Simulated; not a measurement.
Reaction R1 + R2 → P1, each structure at its B3LYP-D3(BJ)/def2-SVP stationary point, reached from a drawn start (curvature not checked).
R1, CF2 (SMILES F[C]F) (charge 0, multiplicity 1):
```xyz
3

C      0.000     0.000    -0.528
F      1.029     0.000     0.264
F     -1.029     0.000     0.264
```
R2, C2F6 (SMILES FC(F)(F)C(F)(F)F) (charge 0, multiplicity 1):
| atom | x (Å) | y (Å) | z (Å) |
|---|---|---|---|
| F | 1.3799 | -0.2930 | -1.0384 |
| C | 0.7613 | -0.0699 | 0.1190 |
| F | 1.2377 | 1.0491 | 0.6600 |
| F | 0.9971 | -1.0881 | 0.9434 |
| C | -0.7613 | 0.0699 | -0.1190 |
| F | -0.9971 | 1.0881 | -0.9434 |
| F | -1.2377 | -1.0491 | -0.6600 |
| F | -1.3799 | 0.2930 | 1.0384 |
P1, the non-covalent complex C2F6···CF2 (SMILES FC(F)(F)C(F)(F)F.F[C]F) (charge 0, multiplicity 1):
```xyz
11

F      1.2358     0.5906     0.3648
C      0.2451     0.3481     1.2210
F      0.1446     1.3713     2.0663
F      0.5213    -0.7592     1.9048
C     -1.0917     0.1728     0.4586
F     -1.3287     1.2450    -0.2918
F     -1.0347    -0.9048    -0.3233
F     -2.0852     0.0204     1.3309
C      1.3083    -0.8371    -2.7203
F      0.6370     0.2321    -2.4108
F      1.4481    -1.4791    -1.6004
```

P less R. No zero-point or thermal terms. One arrangement of each flexible species, with no search for the lowest. No counterpoise correction.

Cores are frozen in the correlated methods. CBS: X⁻³ extrapolation of the correlation energy, Hartree–Fock from the larger set.

Programs: an electronic-structure code. No computed number here is a measurement.

Question: Give the reaction energy at the level MP2/CBS(aug-cc-pVTZ, aug-cc-pVQZ) + ΔCCSD(T)/aug-cc-pVDZ.

Answer: -3 kJ/mol

Question: Predict the reaction energy from HF/aug-cc-pVTZ.

Answer: 7 kJ/mol

Question: What is the computed reaction energy (r2SCAN/def2-TZVPPD)?

Answer: -1 kJ/mol
